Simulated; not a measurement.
Geometry (Å), basis def2-TZVP:
```xyz
5

C     -1.09455    -0.09115    -0.01738
Si     0.61144    -0.03857     0.00849
H     -1.66911     0.83060    -0.01333
H     -1.66877    -1.00704    -0.03828
H      1.34504     1.26334     0.03699
```

Output of a run of the program:

```
WARN dft: RAYON_NUM_THREADS=1 ignored (pool sized by the plan → 1); use --threads N
Functional definition: PBE0
integrals: 0.02 GiB planned
580 factors; their error is unknown
mean field: 0.24 GiB planned
mean field evaluation 1: about -8946.8861 eV, gradient 4.3e1 eV
mean field evaluation 2: about -8919.0075 eV, gradient 6.9e1 eV
mean field evaluation 4: about -8956.2228 eV, gradient 3.0e0 eV
mean field evaluation 8: about -8956.2853 eV, gradient 1.3e-1 eV
mean field evaluation 16: about -8956.3175 eV, gradient 1.9e-3 eV
mean field evaluation 32: about -8955.1188 eV, gradient 7.3e0 eV
mean field -8956.31746290 eV, -329.1385959515 hartree, gradient 4.3e-5 eV, S^2 0.779851; 3 other end points of the search recorded, 0 dependent functions left out
the calculation of the forces begins
reference -8956.31748766 eV, -329.1385968614 hartree; 12, 11 occupied and 74, 75 virtual orbitals, 580 factors
relax step   1: F+E_penalty+E_count = -8956.31746290 eV  Δ(F+E_penalty+E_count) = +0.000e0 eV  max|allowed force component| = 1.150e-1 eV/Å  Δτ_max = 0.0000 Å  (63 SCF iters, accepted)
these checks for a lower state are left out or cut short: starts, cluster_reference, orbital_swaps, neighbouring_geometries, increment
integrals: 0.02 GiB planned
580 factors; their error is unknown
mean field: 0.24 GiB planned
mean field -8956.31767488 eV, -329.1386037418 hartree, gradient 1.4e-5 eV, S^2 0.779483; 0 other end points of the search recorded, 0 dependent functions left out
the calculation of the forces begins
reference -8956.31769966 eV, -329.1386046523 hartree; 12, 11 occupied and 74, 75 virtual orbitals, 580 factors
relax step   2: F+E_penalty+E_count = -8956.31767488 eV  Δ(F+E_penalty+E_count) = -2.120e-4 eV  max|allowed force component| = 4.428e-2 eV/Å  Δτ_max = 0.0024 Å  (34 SCF iters, accepted)
these checks for a lower state are left out or cut short: starts, cluster_reference, orbital_swaps, neighbouring_geometries, increment
integrals: 0.02 GiB planned
580 factors; their error is unknown
mean field: 0.24 GiB planned
mean field -8956.31771461 eV, -329.1386052018 hartree, gradient 1.8e-5 eV, S^2 0.779215; 0 other end points of the search recorded, 0 dependent functions left out
the calculation of the forces begins
reference -8956.31773939 eV, -329.1386061125 hartree; 12, 11 occupied and 74, 75 virtual orbitals, 580 factors
relax step   3: F+E_penalty+E_count = -8956.31771461 eV  Δ(F+E_penalty+E_count) = -3.973e-5 eV  max|allowed force component| = 7.100e-3 eV/Å  Δτ_max = 0.0012 Å  (32 SCF iters, accepted)
these checks for a lower state are left out or cut short: starts, cluster_reference, orbital_swaps, neighbouring_geometries, increment
integrals: 0.02 GiB planned
580 factors; their error is unknown
mean field: 0.24 GiB planned
mean field -8956.31772259 eV, -329.1386054949 hartree, gradient 1.3e-5 eV, S^2 0.779266; 0 other end points of the search recorded, 0 dependent functions left out
the calculation of the forces begins
reference -8956.31774738 eV, -329.1386064061 hartree; 12, 11 occupied and 74, 75 virtual orbitals, 580 factors
relax step   4: F+E_penalty+E_count = -8956.31772259 eV  Δ(F+E_penalty+E_count) = -7.977e-6 eV  max|allowed force component| = 3.213e-3 eV/Å  Δτ_max = 0.0030 Å  (32 SCF iters, accepted)
these checks for a lower state are left out or cut short: starts, cluster_reference, orbital_swaps, neighbouring_geometries, increment
integrals: 0.02 GiB planned
580 factors; their error is unknown
mean field: 0.24 GiB planned
mean field -8956.31772380 eV, -329.1386055396 hartree, gradient 7.5e-5 eV, S^2 0.779268; 0 other end points of the search recorded, 0 dependent functions left out
the calculation of the forces begins
reference -8956.31774860 eV, -329.1386064508 hartree; 12, 11 occupied and 74, 75 virtual orbitals, 580 factors
relax step   5: F+E_penalty+E_count = -8956.31772380 eV  Δ(F+E_penalty+E_count) = -1.217e-6 eV  max|allowed force component| = 2.496e-4 eV/Å  Δτ_max = 0.0005 Å  (28 SCF iters, accepted)
integrals: 0.02 GiB planned
580 factors; their error is unknown
mean field: 0.24 GiB planned
mean field evaluation 64: about -8955.4845 eV, gradient 9.5e0 eV
mean field -8956.31772380 eV, -329.1386055396 hartree, gradient 7.5e-5 eV, S^2 0.779268; 4 other end points of the search recorded, 0 dependent functions left out
the calculation of the forces begins
reference -8956.31774860 eV, -329.1386064508 hartree; 12, 11 occupied and 74, 75 virtual orbitals, 580 factors
Total energy: -8956.31774860 eV, -329.1386064508 hartree
Atom 0 at    -1.095297    -0.089552    -0.017365 Å, force    -0.000066     0.000064    -0.000000 eV/Å
Atom 1 at     0.608245    -0.037107     0.008464 Å, force     0.000021     0.000108     0.000002 eV/Å
Atom 2 at    -1.673189     0.831369    -0.013378 Å, force     0.000157     0.000123     0.000004 eV/Å
Atom 3 at    -1.665923    -1.009664    -0.038273 Å, force     0.000136    -0.000095     0.000001 eV/Å
Atom 4 at     1.350212     1.262137     0.037047 Å, force    -0.000250    -0.000200    -0.000006 eV/Å
Dipole moment:     0.129782     0.017087     0.002145 e Å
```

Question: Write an input that produces this run.

Answer: This is not unique; one that fits is 
Input:
```yaml
crystal:
  periodic: [false, false, false]
  atoms:
    - {symbol: C, position_ang: [-1.09455218, -0.09114862, -0.01737528]}
    - {symbol: Si, position_ang: [0.61143944, -0.03857235, 0.00849089]}
    - {symbol: H, position_ang: [-1.66910789, 0.83060455, -0.01332855]}
    - {symbol: H, position_ang: [-1.66876893, -1.00704325, -0.03827929]}
    - {symbol: H, position_ang: [1.34503774, 1.26334325, 0.03698700]}
basis:
  gaussian:
    orbitals: def2-TZVP
hamiltonian:
  xc: {name: PBE0}
magnetization: {spin_polarized: true, initial_magnetization: 1}
relax: {f_tol: 0.003, max_steps: 100}
```
